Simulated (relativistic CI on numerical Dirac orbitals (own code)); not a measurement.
# Level scheme of U VI

These numbers are calculated, not measured: Dirac-Coulomb-Breit CI, separate exchange-only KLI orbitals for each configuration, model QED (radiative potential, 1s self-energy scaled to tabulated hydrogen-like ionisation energies), valence Slater integrals scaled by 0.85, P86 correlation energy added to each configuration (own radial code, finite nucleus).

CI space (outside the closed core [Xe] 4f14 5d10): 5f6s²6p⁶, 6s²6p⁶6d, 6s²6p⁶7s, 5f6s²6p⁵6d, 5f²6s²6p⁵, 6s²6p⁶5g, 6s²6p⁶7p, 5f6s²6p⁵6f, 6s²6p⁶7d, 6s²6p⁶8s, 6s²6p⁶6f, 5f6s²6p⁵7s, 5f6s6p⁶6d, 6s²6p⁶8p, 5f6s²6p⁵6g, 6s²6p⁶7f, 5f6s²6p⁵7p, 6s²6p⁶9s, 6s²6p⁶6g, 6s6p⁶6d², 6s²6p⁶10s, 5f²6s6p⁶, 5f6s6p⁶6f, 5f³6p⁶, 5f³6p⁵6d, 5f⁴6p⁵, 5f6p⁶6d², 6p⁶6d³, 6p⁶6d²7s, 5f6p⁵6d³, 5f²6p⁵6d², 6p⁶5g6d², 6p⁶6d²7p. Double excitations out of closed p, d and f shells are left out; levels of such configurations are missing from the list, as are those of other unlisted configurations, and high levels can miss mixing partners. These lack a partner that the ground configuration has and come out too high: 5f6s²6p⁵6f, 6s²6p⁶7d, 6s²6p⁶8s, 6s²6p⁶6f, 5f6s²6p⁵7s.

The lowest level is 5f6s²6p⁶ ²F°5/2, with 99 % of that term; Hund's rules for 5f6s²6p⁶ give ²F° with J = 5/2, in agreement.

```csv
No.,Configuration,Term,J,E (cm⁻¹),%,Next component (%),jj configuration (%)
1,5f6s²6p⁶,²F°,5/2,0.0,99,1 5f²6s²6p⁵ ²F°,5f5/2 (99)
2,5f6s²6p⁶,²F°,7/2,7099.1,99,1 5f²6s²6p⁵ ²F°,5f7/2 (99)
3,6s²6p⁶6d,²D,3/2,88222.9,98,2 5f6s²6p⁵6d ²D,6d3/2 (98)
4,6s²6p⁶6d,²D,5/2,96889.5,98,2 5f6s²6p⁵6d ²D,6d5/2 (98)
5,5f²6s²6p⁵,⁴G°,5/2,106578.2,90,7 ²F°,5f5/2^2 6p3/2^3 (88)
6,5f²6s²6p⁵,⁴G°,7/2,110731.9,76,12 ⁴H°,5f5/2^2 6p3/2^3 (57)
7,5f²6s²6p⁵,⁴G°,9/2,115811.6,69,20 ⁴H°,5f5/2 5f7/2 6p3/2^3 (81)
8,5f²6s²6p⁵,⁴I°,11/2,117037.6,43,42 ²I°,5f5/2^2 6p3/2^3 (94)
9,5f²6s²6p⁵,⁴D°,3/2,117593.1,53,29 ⁴F°,5f5/2^2 6p3/2^3 (83)
10,5f²6s²6p⁵,⁴F°,5/2,118616.6,44,33 ⁴D°,5f5/2^2 6p3/2^3 (57)
11,5f²6s²6p⁵,⁴D°,1/2,119818.5,92,6 ²P°,5f5/2^2 6p3/2^3 (64)
12,5f²6s²6p⁵,⁴I°,13/2,119847.7,75,20 ²I°,5f5/2 5f7/2 6p3/2^3 (99)
13,5f²6s²6p⁵,⁴D°,7/2,119971.5,30,23 ⁴F°,5f5/2 5f7/2 6p3/2^3 (72)
14,5f²6s²6p⁵,²H°,9/2,120259.0,31,21 ²G°,5f5/2^2 6p3/2^3 (84)
15,5f²6s²6p⁵,⁴G°,11/2,120962.2,68,17 ⁴H°,5f5/2 5f7/2 6p3/2^3 (64)
16,5f²6s²6p⁵,²F°,5/2,122333.4,44,25 ⁴D°,5f5/2 5f7/2 6p3/2^3 (80)
17,5f²6s²6p⁵,⁴I°,15/2,122536.9,97,3 ²K°,5f7/2^2 6p3/2^3 (72)
18,5f²6s²6p⁵,⁴F°,7/2,123629.2,33,27 ⁴G°,5f5/2 5f7/2 6p3/2^3 (73)
19,5f²6s²6p⁵,⁴F°,9/2,126230.8,41,27 ²H°,5f5/2 5f7/2 6p3/2^3 (90)
20,5f²6s²6p⁵,²G°,7/2,128038.9,39,21 ⁴H°,5f5/2^2 6p3/2^3 (72)
21,5f²6s²6p⁵,²I°,11/2,128269.2,31,31 ⁴H°,5f5/2 5f7/2 6p3/2^3 (94)
22,5f²6s²6p⁵,²D°,3/2,129042.3,40,31 ⁴D°,5f5/2 5f7/2 6p3/2^3 (79)
23,5f²6s²6p⁵,²H°,11/2,129283.2,70,10 ⁴I°,5f7/2^2 6p3/2^3 (49)
24,5f²6s²6p⁵,⁴G°,9/2,130310.1,37,35 ²G°,5f5/2 5f7/2 6p3/2^3 (70)
25,5f²6s²6p⁵,⁴P°,5/2,130891.2,49,30 ²F°,5f5/2 5f7/2 6p3/2^3 (68)
26,5f²6s²6p⁵,²G°,7/2,131182.1,58,12 ⁴H°,5f5/2 5f7/2 6p3/2^3 (85)
27,5f²6s²6p⁵,²G°,9/2,133222.0,48,18 ⁴F°,5f7/2^2 6p3/2^3 (61)
28,5f²6s²6p⁵,⁴H°,13/2,133594.3,65,34 ²I°,5f7/2^2 6p3/2^3 (78)
29,5f²6s²6p⁵,²P°,3/2,134574.3,34,32 ⁴P°,5f5/2 5f7/2 6p3/2^3 (56)
30,5f²6s²6p⁵,⁴G°,11/2,135907.2,58,32 ²H°,5f7/2^2 6p3/2^3 (64)
```

Energies count from the lowest computed level; ° marks odd parity. Filled j subshells are mostly left out of the jj labels.

The mean weight of the leading LS term, summed over parents, in these 30 levels is 60 %, and that of the leading jj configuration (from the same eigenvectors) 78 %, so jj coupling describes them better and the LS labels are nominal.

At this charge configurations can still be misplaced by up to about 7 % of their energy. Levels and lines within the n = 5 or 6 shells can be off by up to 10 % or somewhat more, and those that change n by about 2 %, since core polarisation is missing. 6 of the 6 excited levels that our extract of the measured tables holds in this range could be paired (the sources list more); they are missed by 2186 cm⁻¹ on average and 3621 at most, and levels without a partner can miss by more. Levels that differ in their count of f electrons can be misplaced by several ten thousand cm⁻¹, since the correlation energy of f electrons is missing or only estimated; rates across such gaps can be off by orders of magnitude.

LS names give the leading component of a level, which can be under half, so a name can repeat, a term be missing and a line seem to break the LS rules.

The calculation behind this took 26 s on one thread of Arm Neoverse N1. The host was shared, so the time is rough.
